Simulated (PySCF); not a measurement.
**`F[C@H]([SiH3])[C@H]1CC[SiH2]1`, C$_{4}$H$_{11}$FSi$_{2}$**

Molfile (atoms numbered from 1):
```
C4H11FSi2
     RDKit          3D

 18 18  0  0  0  0  0  0  0  0999 V2000
    0.8324   -0.8547   -1.6088 F   0  0  0  0  0  0  0  0  0  0  0  0
    1.1650    0.1444   -0.6853 C   0  0  2  0  0  0  0  0  0  0  0  0
    2.6950   -0.4621    0.2987 Si  0  0  0  0  0  4  0  0  0  0  0  0
   -0.0478    0.4508    0.1686 C   0  0  1  0  0  0  0  0  0  0  0  0
   -1.2566    1.0457   -0.5893 C   0  0  0  0  0  0  0  0  0  0  0  0
   -2.3943    0.2211    0.0437 C   0  0  0  0  0  0  0  0  0  0  0  0
   -1.1348   -1.0036    0.7957 Si  0  0  0  0  0  4  0  0  0  0  0  0
    1.4168    1.0159   -1.3070 H   0  0  0  0  0  0  0  0  0  0  0  0
    2.2758   -1.5732    1.1518 H   0  0  0  0  0  0  0  0  0  0  0  0
    3.1697    0.6659    1.1022 H   0  0  0  0  0  0  0  0  0  0  0  0
    3.7129   -0.8839   -0.6609 H   0  0  0  0  0  0  0  0  0  0  0  0
    0.2765    1.1200    0.9690 H   0  0  0  0  0  0  0  0  0  0  0  0
   -1.3679    2.1241   -0.4696 H   0  0  0  0  0  0  0  0  0  0  0  0
   -1.1737    0.8286   -1.6539 H   0  0  0  0  0  0  0  0  0  0  0  0
   -3.1140   -0.1564   -0.6782 H   0  0  0  0  0  0  0  0  0  0  0  0
   -2.9466    0.7959    0.7848 H   0  0  0  0  0  0  0  0  0  0  0  0
   -1.1456   -1.2082    2.2462 H   0  0  0  0  0  0  0  0  0  0  0  0
   -0.9714   -2.2642    0.0805 H   0  0  0  0  0  0  0  0  0  0  0  0
  1  2  1  0
  2  3  1  0
  2  4  1  0
  4  5  1  0
  5  6  1  0
  6  7  1  0
  7  4  1  0
  2  8  1  6
  3  9  1  0
  3 10  1  0
  3 11  1  0
  4 12  1  1
  5 13  1  0
  5 14  1  0
  6 15  1  0
  6 16  1  0
  7 17  1  0
  7 18  1  0
M  END
```

Computed with TDDFT CAM-B3LYP/def2-SVPD circular dichroism and optical rotation, one conformer, gas phase in PySCF 2.14.0. Geometry: GFN2-xTB.

The molecule is flexible and this is one conformer; a measurement averages over conformers.

(1) Draw the ECD and absorption spectra from the lowest 12 states, each a Gaussian of half-width 0.35 eV at 1/e height.

## Answers

(1) 
```csv
E (eV),λ (nm),Δε (L mol⁻¹ cm⁻¹),ε (L mol⁻¹ cm⁻¹)
6.39,194,-0.34,159
6.49,191,-0.72,337
6.59,188,-1.28,616
6.69,185,-1.96,989
6.79,183,-2.62,1430
6.89,180,-3.16,1920
6.99,177,-3.62,2480
7.09,175,-4.18,3140
7.19,172,-4.92,3810
7.29,170,-5.66,4310
7.39,168,-5.98,4440
7.49,165,-5.73,4200
7.59,163,-5.63,3860
7.69,161,-7.67,3880
7.79,159,-14.53,4620
7.89,157,-27.90,6090
7.99,155,-46.21,7850
8.09,153,-64.04,9140
```
Δε uses R in velocity form, ε uses f in length form. Only the states computed contribute, so the short-wavelength end is incomplete.

Timing: the PySCF run behind this (18 atoms in its input) took 2.3 min of wall time on one thread of Arm Neoverse V1, with a peak memory of 1.1 GiB. The host was shared, so the time is rough.
